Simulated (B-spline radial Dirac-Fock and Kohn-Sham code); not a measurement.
Internal conversion coefficients of Ds at 50 keV

Z = 110 (darmstadtium), transition energy 50 keV. Level of theory: a Dirac-Hartree-Slater potential of the neutral atom with a Latter tail (no hole, which puts coefficients of high multipoles low close above an edge), finite nucleus with surface currents; an atomic code on a B-spline grid. The K shell is not open to conversion at this energy. Subshells that would emit electrons below 1 keV are left out.

```csv
subshell,electron energy (keV),E2,E3,E4,M3,M5
L1,13.08,32.0,388,2150,41600,884000
L2,13.99,725,23600,239000,1590,32500
L3,23.86,462,14100,195000,275000,1.38e+08
M1,40.13,12.3,336,5430,23800,4.63e+06
M2,40.59,213,10900,251000,1630,298000
M3,42.97,143,5280,104000,103000,1.31e+08
M4,43.71,2.70,646,183000,1420,2.25e+06
M5,44.13,0.884,1290,182000,2370,7.82e+07
N1,47.20,4.04,129,2520,8290,2.26e+06
N2,47.43,63.5,3550,94800,609,158000
N3,48.11,43.3,1670,35600,32500,5.02e+07
N4,48.46,0.928,228,68400,532,1.00e+06
N5,48.58,0.281,464,68100,860,3.15e+07
N6,49.05,0.00832,1.29,152,3.83,103000
N7,49.08,0.00856,0.400,604,0.0798,568000
total,,1740,64700,1.52e+06,508000,4.70e+08
```

Question: For a pure M3 transition, what fraction of decays emits a photon?

Answer: 1/(1 + α) = 1.97e-06 with the total α = 508000; the total includes the outer subshells that are not listed.

Values without a named source are computed, but for edge energies of neutral atoms, which are taken from tables.
